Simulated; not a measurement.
The flerovium anion Fl- inside a hard spherical wall (all orbitals vanish at R), configuration held at [Rn] 5f14 6d10 7s2 7p3 and not refilled when levels cross. All-electron calculation, scalar-relativistic Kohn-Sham, r2SCAN, spin-polarised, spherical densities, finite nucleus; open shells are filled with parallel spins first (spin-orbit coupling, left out, can overturn this in heavy ions); meta-GGA in the generalised Kohn-Sham scheme; Fermi nuclear charge, rms radius 6.1 fm (estimated from 0.836 A^(1/3) + 0.57 fm). Program: a radial shooting solver on a logarithmic mesh with Libxc functionals. Eigenvalues in eV for spin up, with the zero of energy where the potential of the charges vanishes at infinity; a dash marks a level that is unbound or too diffuse for the functional's potential to be trusted. A positive occupied level is held by the wall or, in an anion where self-interaction has pushed it up, behind a barrier. The pressure on the wall is -dE/dV.

R (bohr) = 20: E (hartree) -49237.3647; kinetic (hartree) 66244.534; e(6p) -73.565; e(6d) -12.073; e(7s) -10.855; e(7p) 0.786; e(7d, empty) 2.746; e(6f, empty) 3.255; pressure (GPa) 0.000137
R (bohr) = 15: E (hartree) -49237.3642; kinetic (hartree) 66244.537; e(6p) -73.484; e(6d) -11.993; e(7s) -10.779; e(7p) 0.846; e(7d, empty) 3.821; e(6f, empty) 4.933; pressure (GPa) 0.00280
R (bohr) = 12: E (hartree) -49237.3621; kinetic (hartree) 66244.547; e(6p) -73.274; e(6d) -11.784; e(7s) -10.584; e(7p) 1.002; e(7d, empty) 4.863; e(6f, empty) 6.786; pressure (GPa) 0.0249
R (bohr) = 5: E (hartree) -49237.0016; kinetic (hartree) 66246.012; e(6p) -67.204; e(6d) -6.046; e(7s) -5.649; e(7p) 7.414; e(7d, empty) 20.564; e(6f, empty) 23.495; pressure (GPa) 33.8
R (bohr) = 3.5: E (hartree) -49235.2080; kinetic (hartree) 66253.805; e(6p) -56.330; e(6d) 3.764; e(7s) 4.559; e(7p) 24.179; e(7d, empty) 50.990; e(6f, empty) 42.297; pressure (GPa) 595
R (bohr) = 3: E (hartree) -49232.6836; kinetic (hartree) 66264.431; e(6p) -46.833; e(6d) 12.858; e(7s) 15.766; e(7p) 41.965; e(7d, empty) 78.957; e(6f, empty) 57.334; pressure (GPa) 2030
R (bohr) = 2: E (hartree) -49204.0728; kinetic (hartree) 66372.938; e(6p) 6.618; e(6d) 75.560; e(7s) 113.52; e(7p) 182.37; e(7d, empty) 261.94; e(6f, empty) 151.06; pressure (GPa) 45000

Time and hardware: 7 timed runs behind this needed 0.32 to 0.39 s of wall time each (median 0.32 s), on one thread (processor not recorded).
